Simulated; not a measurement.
Calculated with an electronic-structure code (gas phase, PBE0-D4/def2-TZVP geometries, no zero-point term in ΔE). CCSD(T)/CBS is the MP2 limit (def2-TZVPP, def2-QZVPP) plus CCSD(T) − MP2 in def2-TZVPP, frozen cores. Functionals use def2-TZVPP. B3LYP here is the variant with VWN-RPA as its local correlation; programs differ in this. One conformer a species, not always the lowest.

`FC/C(F)=C\C(F)(F)F` + ethanol → `CCOC(F)(F)F` + `C=C(F)CF`  (substitution at a C–C bond)

CCSD(T)/CBS gives -7.1 kcal/mol.

(1) Another level gave -7.1 kcal/mol. Which?
A. PBE/def2-TZVPP
B. BHLYP/def2-TZVPP
C. CAM-B3LYP-D4/def2-TZVPP
D. B3LYP-D4/def2-TZVPP

Largest T1 diagnostic among the species: 0.012.

Results:

(1) D. B3LYP-D4 -7.1, CAM-B3LYP-D4 -8.3, BHLYP -9.7, PBE -6.1 kcal/mol.

Leaving LDA and LC-ωPBE aside and taking each functional with its dispersion term where it has one, the values, not all of them listed here, spread over 4.1 kcal/mol, from BHLYP-D4 to revPBE-D4. LDA lies −1.3 kcal/mol from PBE without D4. At CCSD(T), def2-SVP lies −4.2 kcal/mol from the extrapolated value and def2-TZVPP −0.5 kcal/mol.

CCSD(T)/CBS has its own doubt, a few kJ/mol and more with outer-core shells, so smaller differences from it don't rank the levels.

Wall times of runs on species here: PBE0-D4/def2-TZVP vibrational analysis (4 runs), 63 s to 2.2 min each. They ran on 2 threads of AMD EPYC 7R13 (where recorded), plus one NVIDIA H100 GPU for 2 of the runs. Some shared hosts and GPUs; development build.
